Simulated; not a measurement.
BH5S (SMILES B.S) moved off its minimum; all values from the program, cores frozen in correlated methods.
(charge 0, multiplicity 1)
```xyz
7

B     -1.20507    -0.73198     0.13996
H     -1.16018    -1.28722     1.02209
H     -1.88846     0.19250    -0.24718
H     -1.15495    -1.33598    -0.95032
S      0.51215     0.26988    -0.10928
H      1.52019    -0.62592    -0.05175
H      0.59236     0.64248    -1.12533
```

Forces at MP2/aug-cc-pV(T+d)Z (eV/Å):

```csv
atom,Fx,Fy,Fz
B1,-0.103,2.505,-7.466
H2,0.086,-2.271,4.644
H3,-0.313,0.059,1.145
H4,-0.028,-0.365,0.969
S5,-0.417,-4.312,14.241
H6,-0.249,0.354,-0.565
H7,1.025,4.030,-12.967
```

**Question.** Give the forces (eV/Å), the total energy and the dipole at CCSD(T)/aug-cc-pV(T+d)Z.

**Answer.** 
| atom | Fx | Fy | Fz |
|---|---|---|---|
| B1 | -0.136 | 2.465 | -7.332 |
| H2 | 0.085 | -2.304 | 4.675 |
| H3 | -0.377 | 0.128 | 1.099 |
| H4 | -0.034 | -0.421 | 0.861 |
| S5 | -0.427 | -4.164 | 14.258 |
| H6 | -0.138 | 0.252 | -0.557 |
| H7 | 1.027 | 4.044 | -13.006 |
Energy -425.4240 hartree, dipole 3.54 D.
